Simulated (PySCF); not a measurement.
Si(OSiH3)(F)2(Me) (CH6F2OSi2), SMILES O([Si](C)(F)F)[SiH3]. Heavy atoms are numbered as in [CH3:1][Si:2]([F:3])([F:4])[O:5][SiH3:6]. Hydrogens are named by the atom that carries them.

Geometry: ωB97X-D3(BJ)/def2-SVP. The values are those of a single conformer.

Level of theory: CAM-B3LYP/def2-TZVP (PySCF).

ESP charges are fitted to the potential on shells at 1.4 to 2.0 van der Waals radii. Atomic charges (e), one atom of each kind:

| atom | ESP fit | meta-Löwdin | IAO |
|---|---|---|---|
| C1 (CH3) | -0.89 | -0.64 | -0.78 |
| Si2 | 1.12 | 1.61 | 1.76 |
| F3 | -0.34 | -0.50 | -0.54 |
| O5 | -0.44 | -0.84 | -0.89 |
| Si6 (SiH3) | 0.38 | 0.78 | 0.91 |
| H on C1 | 0.23 | 0.14 | 0.17 |
| H on Si6 | -0.07 | -0.11 | -0.15 |

Computed Mayer and Wiberg (Löwdin basis) orders of the bonds:
```
bond    Mayer  Wiberg
------  -----  ------
C1–Si2   1.04    1.21
Si2–F3   1.11    1.68
Si2–F4   1.09    1.67
Si2–O5   1.17    1.58
O5–Si6   1.06    1.52
```
